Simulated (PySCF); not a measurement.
# [AtS3]-, singlet: molecular constants

These are results of PySCF, PBE0, basis At def2-TZVPD with ECP60, S def2-TZVPD (scalar-relativistic core potentials, no spin–orbit coupling, density fitting), not measurements.

The structure is a minimum.

```xyz
4
charge -1 multiplicity 1, angstrom
At    0.0000    0.0000    0.2574
S     2.2404    0.0000   -0.5659
S    -1.1202    1.9402   -0.5659
S    -1.1202   -1.9402   -0.5659
```

```
Point group                                                                   : C3v
Bond lengths                                                                  : At–S 2.387 Å (×3)
Bond angles                                                                   : S–At–S 108.8° (×3)
Entropy at 298.15 K and 1 bar                                                 : 343.3 J/(mol K)
Lowest empty level                                                            : 1.01 eV
Principal quadrupole moments (Buckingham, traceless) about the centre of mass : -7.88, -7.88, 15.75 D Å
Zero-point energy                                                             : 8.9 kJ/mol
Rotational constants                                                          : 0.05908, 0.05908, 0.03502 cm⁻¹
Principal polarisabilities                                                    : 98.6, 167.1, 167.1 bohr³
Dipole moment about the centre of mass                                        : 4.30 D
Heat capacity Cp at 298.15 K                                                  : 76.7 J/(mol K)
Enthalpy at 298.15 K above 0 K                                                : 17.98 kJ/mol
Rotational symmetry number                                                    : 3
Highest occupied level                                                        : -2.57 eV
```

Harmonic modes (masses in u: At 209.987, S 31.972):
```tsv
symmetry	ω (cm⁻¹)	IR (km/mol, summed over degenerate members)	type
e	124	4.1	bend
a1	137	10.5	bend
e	364	208	stretch
a1	375	2.3	stretch
```

In C3v the vibrations span 2e + 2a1.

Charges (e); Mulliken and Löwdin values are unreliable with diffuse functions:
```json
{"atom": "At1", "Mulliken": "1.01", "Löwdin": "0.45", "polar tensor": "1.19", "Mayer order to At1": "–"}
{"atom": "S2,3,4", "Mulliken": "-0.67", "Löwdin": "-0.48", "polar tensor": "-0.73", "Mayer order to At1": "1.16"}
```

Mulliken populations on At1 (electrons outside its core potential): s 3.94, p 9.49, d 10.45, f 0.11.

Outer orbital energies (eV). occupied: -6.86, -6.53, -3.24, -3.24, -2.84, -2.84, -2.60, -2.57; empty: 1.01, 2.22, 2.22, 3.03.

Counting electrons, astatine keeps 2 of its valence electrons outside its bonds, so the VSEPR class is AX3E1 and the expected shape is trigonal pyramidal (C3v), as computed.

This need not be the most stable arrangement of these atoms. The lowest empty level of this anion is unbound, so it and the gap depend on the basis. No spin–orbit coupling is included, which matters more the heavier the element.

The final relaxation and frequency run took about 11 core-minutes on a shared host.
